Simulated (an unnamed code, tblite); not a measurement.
Cost and result up the ladder for InCl2(nPr) (C₃H₇Cl₂In) (13 atoms). The state is a singlet with charge 0. Geometry: r2SCAN-D4/def2-SVP.

```xyz
13

In    0.349    1.844   -1.575
Cl    1.431    3.854   -0.986
Cl    0.492    1.457   -3.896
C    -0.577    0.490   -0.166
C     0.381   -0.596    0.326
C    -0.295   -1.543    1.317
H    -1.450    0.058   -0.683
H    -0.947    1.114    0.665
H     1.264   -0.137    0.805
H     0.768   -1.179   -0.530
H    -1.159   -2.048    0.855
H     0.404   -2.319    1.665
H    -0.660   -0.995    2.201
```

unnamed code; hardware A = 2 threads of AMD EPYC 7R13 on a shared host; B = 2 threads of AMD EPYC 7R13 on a shared host and a share (18 GiB) of an NVIDIA H100 80GB HBM3; xTB runs through tblite. Times are rough, summed over both states, and most runs start from the orbitals of an earlier one. PBE-QIDH/def2-TZVP serves as the yardstick here, not as an exact answer. Differences are given only for rows in sets of like size (and for xTB, whose basis is part of the method), since another set adds its own error. The other state is a doublet.

In the def2 sets In takes a core potential; there is no spin–orbit coupling. The xTB rows come from tblite. Correlated methods freeze 17 core orbitals; core or outer-core shells of In are correlated, in sets that lack core-valence functions. The rows differ in basis, and correlated rows in double-zeta sets carry the largest basis error. In CCSD on the charge 1 doublet the largest single amplitude is 0.16, so its Hartree–Fock determinant may place the open shell otherwise than the density functionals do.

Correlated methods converge slowly with the basis, most of all in double-zeta sets.

Raw xTB energies of ions are shifted by several eV.

| level | functions | wall time | vertical IE (eV) | difference from PBE-QIDH/def2-TZVP (eV) |
| --- | --- | --- | --- | --- |
| GFN2-xTB | 46 | – | 13.68 | 3.46 |
| GFN1-xTB | 53 | – | 14.02 | 3.80 |
| PBE-D4/def2-TZVP [A] | 259 | 14 s | 9.47 | -0.75 |
| CCSD(T)/def2-SVP [B] | 139 | 20 s | 9.86 | – |
| PBE0-D4/def2-TZVP (with forces) [A] | 259 | 34 s | 9.86 | -0.36 |
| PBE-QIDH/def2-TZVP [A] | 259 | 36 s | 10.22 | 0.00 |
